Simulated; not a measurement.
The numbers below are computed, except where a source is named.
Q: Np, 93 electrons, occupied as [Rn] 5f4 6d1 7s1 7p1 (not the ground configuration). Code: a radial shooting solver on a logarithmic mesh with Libxc functionals. Model: Dirac Kohn-Sham, LDA (Slater exchange, Perdew-Wang correlation), spin-unpolarised, spherical densities, finite nucleus; open shells fill j = l - 1/2 first; Fermi nuclear charge, rms radius 5.7436 fm. Some entries of the table are withheld. Estimate them.

| orbital | occ. | eigenvalue (hartree) | <r> (bohr) |
|---|---|---|---|
| 1s1/2 | 2 | -4360.261 | 0.01345 |
| 2s1/2 | 2 | (1) | 0.05565 |
| 2p1/2 | 2 | (2) | 0.04496 |
| 2p3/2 | 4 | (3) | 0.05532 |
| 3s1/2 | 2 | -207.2206 | 0.1449 |
| 3p1/2 | 2 | -194.3274 | 0.1360 |
| 3p3/2 | 4 | -160.0766 | 0.1546 |
| 3d3/2 | 4 | (4) | 0.1332 |
| 3d5/2 | 6 | (5) | 0.1387 |
| 4s1/2 | 2 | -53.14388 | 0.3148 |
| 4p1/2 | 2 | -47.27596 | 0.3127 |
| 4p3/2 | 4 | -38.28771 | 0.3496 |
| 4d3/2 | 4 | -28.84982 | 0.3458 |
| 4d5/2 | 6 | -27.20108 | 0.3568 |
| 4f5/2 | 6 | -14.77863 | 0.3449 |
| 4f7/2 | 8 | -14.34484 | 0.3503 |
| 5s1/2 | 2 | -11.91890 | 0.6535 |
| 5p1/2 | 2 | -9.60916 | 0.6785 |
| 5p3/2 | 4 | -7.43969 | 0.7583 |
| 5d3/2 | 4 | -4.03787 | 0.8469 |
| 5d5/2 | 6 | -3.71546 | 0.8752 |
| 6s1/2 | 2 | -1.85520 | 1.441 |
| 6p1/2 | 2 | -1.18213 | 1.610 |
| 6p3/2 | 4 | -0.82799 | 1.856 |
| 5f5/2 | 4 | -0.20101 | 1.397 |
| 7s1/2 | 1 | -0.18462 | 3.924 |
| 5f7/2 | 0 | -0.16579 | 1.447 |
| 6d3/2 | 1 | -0.12612 | 3.033 |
| 6d5/2 | 0 | -0.10608 | 3.243 |
| 7p1/2 | 1 | -0.07964 | 5.142 |
| 7p3/2 | 0 | -0.05496 | 6.029 |

A: 
(1) 2s1/2 eigenvalue (hartree): -817.8564
(2) 2p1/2 eigenvalue (hartree): -790.0370
(3) 2p3/2 eigenvalue (hartree): -641.7749
(4) 3d3/2 eigenvalue (hartree): -139.3138
(5) 3d5/2 eigenvalue (hartree): -132.3977

Run time: the calculation behind this needed 0.19 s of wall time on one thread (processor not recorded).
